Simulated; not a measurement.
Steps of a relaxation of `FCCO[SiH3]` with RKS PBE0-D4/def2-TZVP.

```sh
$ dft run in.yaml --threads 4 --pin off --events-out ev --progress --plain --max-ram 10444MiB
```

```yaml
crystal:
  periodic: [false, false, false]
  atoms:
    - {symbol: F, position_ang: [-0.694812, 2.309176, 0.856808]}
    - {symbol: C, position_ang: [-0.679953, 1.063556, 1.459311]}
    - {symbol: C, position_ang: [-0.568331, -0.037935, 0.426257]}
    - {symbol: O, position_ang: [0.719114, -0.020772, -0.158968]}
    - {symbol: Si, position_ang: [1.117711, -0.907360, -1.532522]}
    - {symbol: H, position_ang: [0.187454, 1.009941, 2.155017]}
    - {symbol: H, position_ang: [-1.619382, 0.928882, 2.043634]}
    - {symbol: H, position_ang: [-1.367476, 0.111039, -0.340089]}
    - {symbol: H, position_ang: [-0.772806, -1.013870, 0.932547]}
    - {symbol: H, position_ang: [2.536119, -0.550298, -1.853067]}
    - {symbol: H, position_ang: [1.013388, -2.391186, -1.273472]}
    - {symbol: H, position_ang: [0.205973, -0.556374, -2.681354]}
basis:
  gaussian: {orbitals: def2-TZVP}
hamiltonian: {xc: pbe0, dispersion: d4}
relax: {f_tol: 0.005, max_steps: 150}
```

Positions (Å) and forces (eV/Å) along the path, 10 of 15 steps:

```xyz
12
step=1 energy=-14822.6019 eV
F    -0.695    2.309    0.857   -0.014   -0.324    0.185
C    -0.680    1.064    1.459    0.070   -0.344    0.369
C    -0.568   -0.038    0.426   -0.323   -0.095   -0.133
O     0.719   -0.021   -0.159   -0.085   -0.575   -0.662
Si    1.118   -0.907   -1.533   -0.144    0.350    0.569
H     0.187    1.010    2.155   -0.447    0.145   -0.403
H    -1.619    0.929    2.044    0.475    0.172   -0.368
H    -1.367    0.111   -0.340    0.440   -0.073    0.345
H    -0.773   -1.014    0.933    0.175    0.510   -0.240
H     2.536   -0.550   -1.853   -0.314   -0.053    0.079
H     1.013   -2.391   -1.273   -0.019    0.363   -0.037
H     0.206   -0.556   -2.681    0.186   -0.075    0.294
12
step=3 energy=-14822.6661 eV
F    -0.691    2.283    0.846   -0.003    0.023   -0.023
C    -0.673    1.042    1.445    0.012   -0.032    0.007
C    -0.559   -0.046    0.417   -0.021    0.031    0.028
O     0.724   -0.030   -0.158    0.005   -0.047   -0.058
Si    1.105   -0.893   -1.508    0.016    0.059    0.079
H     0.181    1.006    2.127    0.019    0.007    0.025
H    -1.602    0.924    2.013   -0.013   -0.005    0.003
H    -1.336    0.103   -0.345   -0.014   -0.005   -0.029
H    -0.752   -1.007    0.912    0.004   -0.009    0.006
H     2.504   -0.545   -1.835    0.016   -0.002   -0.019
H     0.984   -2.354   -1.251   -0.011   -0.020   -0.008
H     0.193   -0.539   -2.629   -0.011   -0.002   -0.011
12
step=4 energy=-14822.6664 eV
F    -0.691    2.282    0.844    0.000    0.015   -0.008
C    -0.673    1.042    1.446    0.001   -0.014   -0.001
C    -0.559   -0.046    0.417   -0.009    0.013    0.019
O     0.724   -0.032   -0.157    0.000   -0.014   -0.010
Si    1.107   -0.891   -1.506    0.003    0.007    0.005
H     0.181    1.009    2.129    0.000    0.002    0.001
H    -1.603    0.924    2.012   -0.004   -0.001    0.003
H    -1.336    0.101   -0.346    0.002   -0.001   -0.001
H    -0.752   -1.008    0.914    0.003   -0.004    0.000
H     2.506   -0.545   -1.837    0.002   -0.003   -0.002
H     0.981   -2.354   -1.254    0.004   -0.005    0.000
H     0.193   -0.538   -2.627   -0.002    0.006   -0.005
12
step=5 energy=-14822.6665 eV
F    -0.691    2.282    0.841    0.000    0.003   -0.002
C    -0.673    1.042    1.446    0.000   -0.004   -0.001
C    -0.560   -0.047    0.419   -0.003    0.004    0.005
O     0.724   -0.034   -0.156   -0.003   -0.005    0.004
Si    1.106   -0.891   -1.506    0.004   -0.004   -0.009
H     0.180    1.011    2.129   -0.003    0.001   -0.003
H    -1.603    0.926    2.011    0.001    0.001    0.000
H    -1.336    0.099   -0.345    0.002   -0.001    0.004
H    -0.752   -1.008    0.917    0.002    0.001    0.000
H     2.507   -0.546   -1.838   -0.001    0.001    0.002
H     0.981   -2.355   -1.257    0.000    0.002   -0.002
H     0.194   -0.534   -2.627    0.001    0.002    0.002
12
step=6 energy=-14822.6668 eV
F    -0.687    2.278    0.821    0.001    0.002   -0.003
C    -0.673    1.046    1.441   -0.011   -0.010    0.002
C    -0.561   -0.056    0.428    0.003   -0.008    0.006
O     0.724   -0.054   -0.142    0.010    0.000   -0.008
Si    1.106   -0.889   -1.506    0.000   -0.008   -0.003
H     0.181    1.020    2.124   -0.001    0.003    0.002
H    -1.603    0.937    2.008   -0.002    0.005    0.002
H    -1.335    0.082   -0.339   -0.003    0.008   -0.004
H    -0.757   -1.011    0.935    0.001    0.002    0.008
H     2.507   -0.540   -1.830    0.001    0.001   -0.002
H     0.980   -2.357   -1.283   -0.001    0.003   -0.004
H     0.194   -0.511   -2.622    0.002    0.001    0.002
12
step=8 energy=-14822.6672 eV
F    -0.682    2.267    0.775    0.001   -0.018    0.009
C    -0.673    1.053    1.430   -0.003    0.004   -0.013
C    -0.558   -0.078    0.449    0.000   -0.006    0.001
O     0.730   -0.096   -0.114    0.010   -0.002   -0.006
Si    1.105   -0.883   -1.508   -0.018   -0.010    0.009
H     0.177    1.045    2.119   -0.001    0.003    0.000
H    -1.607    0.963    1.996    0.002    0.001   -0.004
H    -1.328    0.042   -0.326    0.000    0.001    0.002
H    -0.760   -1.018    0.981    0.003    0.010   -0.002
H     2.510   -0.535   -1.817   -0.001    0.001   -0.003
H     0.968   -2.359   -1.343   -0.001    0.019   -0.003
H     0.196   -0.455   -2.608    0.010   -0.003    0.011
12
step=10 energy=-14822.6675 eV
F    -0.679    2.252    0.724    0.001   -0.018    0.010
C    -0.676    1.058    1.416    0.006    0.001   -0.019
C    -0.547   -0.102    0.470   -0.013    0.021    0.017
O     0.745   -0.132   -0.083    0.010   -0.004   -0.009
Si    1.102   -0.873   -1.507   -0.010   -0.011    0.001
H     0.166    1.074    2.115   -0.007   -0.002   -0.010
H    -1.616    0.983    1.972    0.001   -0.001    0.001
H    -1.314   -0.008   -0.312    0.005   -0.004    0.007
H    -0.747   -1.027    1.029    0.000    0.004   -0.005
H     2.513   -0.544   -1.806   -0.006    0.004   -0.003
H     0.934   -2.350   -1.400    0.002    0.006    0.003
H     0.196   -0.386   -2.585    0.012    0.004    0.006
12
step=12 energy=-14822.6675 eV
F    -0.681    2.248    0.714    0.000   -0.009    0.005
C    -0.676    1.058    1.413    0.003    0.001   -0.010
C    -0.546   -0.106    0.474   -0.007    0.009    0.011
O     0.747   -0.139   -0.077    0.002   -0.007   -0.010
Si    1.101   -0.872   -1.506   -0.003    0.006    0.004
H     0.166    1.080    2.111   -0.002   -0.001   -0.003
H    -1.616    0.986    1.970    0.001    0.000    0.000
H    -1.311   -0.018   -0.310    0.003   -0.001    0.002
H    -0.745   -1.028    1.038    0.001    0.002   -0.002
H     2.513   -0.546   -1.804    0.000   -0.002    0.001
H     0.926   -2.349   -1.409    0.001    0.003   -0.001
H     0.200   -0.370   -2.580    0.002   -0.002    0.003
12
step=14 energy=-14822.6676 eV
F    -0.681    2.245    0.706    0.000   -0.001    0.000
C    -0.676    1.059    1.411   -0.002    0.001    0.000
C    -0.546   -0.110    0.478    0.000    0.000    0.000
O     0.747   -0.145   -0.073    0.000    0.000    0.000
Si    1.100   -0.870   -1.506    0.001   -0.003   -0.001
H     0.166    1.084    2.108    0.000    0.000    0.000
H    -1.615    0.989    1.969    0.000    0.000    0.000
H    -1.311   -0.025   -0.306    0.000    0.000    0.000
H    -0.745   -1.029    1.046    0.000    0.000    0.000
H     2.514   -0.547   -1.800    0.000    0.002   -0.001
H     0.922   -2.347   -1.419   -0.001    0.000    0.000
H     0.202   -0.360   -2.579    0.001    0.000    0.001
12
step=15 energy=-14822.6676 eV
F    -0.681    2.244    0.701    0.000    0.000    0.000
C    -0.676    1.060    1.409    0.000    0.000    0.001
C    -0.545   -0.112    0.479    0.000   -0.001    0.000
O     0.748   -0.149   -0.070    0.000   -0.001   -0.001
Si    1.100   -0.869   -1.506   -0.002    0.001    0.000
H     0.166    1.086    2.107    0.000    0.000    0.000
H    -1.616    0.991    1.967    0.000    0.000    0.000
H    -1.310   -0.030   -0.305    0.000    0.000    0.000
H    -0.744   -1.029    1.050    0.000    0.000    0.000
H     2.514   -0.547   -1.799    0.000   -0.001    0.001
H     0.919   -2.346   -1.424    0.002    0.000    0.000
H     0.203   -0.354   -2.576    0.000    0.000    0.000
```

It took 58 s on 4 threads of an Arm Neoverse V1 on a shared host, with 0.51 GiB of host memory at the peak.
